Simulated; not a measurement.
The numbers below are computed, except where a source is named.
Q: Species: neutral moscovium. Configuration: [Rn] 5f14 6d10 7s2 7p3 (a chosen configuration; the ground configuration is not known). Level of theory: Dirac Kohn-Sham, LDA (Slater exchange, Perdew-Wang correlation), spin-unpolarised, spherical densities, finite nucleus; open shells are shared between the two j in proportion to 2j + 1; Fermi nuclear charge, rms radius 6.1 fm (estimated from 0.836 A^(1/3) + 0.57 fm) (a radial shooting solver on a logarithmic mesh with Libxc functionals). Some entries of the table are withheld. Estimate them.

orbital,occ.,eigenvalue (hartree),r(max) (bohr)
1s1/2,2,-7561.023,(1)
2s1/2,2,-1557.064,0.03285
2p1/2,2,-1522.863,0.02089
2p3/2,4,-1058.572,0.03350
3s1/2,2,-419.9502,0.09511
3p1/2,2,(2),(3)
3p3/2,4,(4),(5)
3d3/2,4,-259.9605,0.08314
3d5/2,6,-241.3753,0.08899
4s1/2,2,-121.6619,0.2109
4p1/2,2,-112.6216,0.2047
4p3/2,4,-80.19644,0.2490
4d3/2,4,-65.86774,0.2349
4d5/2,6,-60.79354,0.2461
4f5/2,6,-42.01499,0.2001
4f7/2,8,-40.50827,0.2048
5s1/2,2,-32.54468,0.4186
5p1/2,2,(6),0.4207
5p3/2,4,(7),0.5031
5d3/2,4,-12.78843,0.5175
5d5/2,6,-11.47028,0.5401
6s1/2,2,-6.41582,0.8203
6p1/2,2,-4.85205,(8)
5f5/2,6,-4.20585,0.5729
5f7/2,8,-3.91356,0.5849
6p3/2,4,-2.73079,(9)
6d3/2,4,-0.89796,1.217
6d5/2,6,-0.71537,1.289
7s1/2,2,-0.67224,1.818
7p1/2,1,-0.32209,2.086
7p3/2,2,-0.12941,2.878

A: 
(1) 1s1/2 r(max) (bohr): 0.004897
(2) 3p1/2 eigenvalue (hartree): -402.0309
(3) 3p1/2 r(max) (bohr): 0.08601
(4) 3p3/2 eigenvalue (hartree): -289.2553
(5) 3p3/2 r(max) (bohr): 0.1103
(6) 5p1/2 eigenvalue (hartree): -28.39862
(7) 5p3/2 eigenvalue (hartree): -18.89022
(8) 6p1/2 r(max) (bohr): 0.8548
(9) 6p3/2 r(max) (bohr): 1.044

Timing: the run behind this needed 0.22 s of wall time on one thread (processor not recorded).
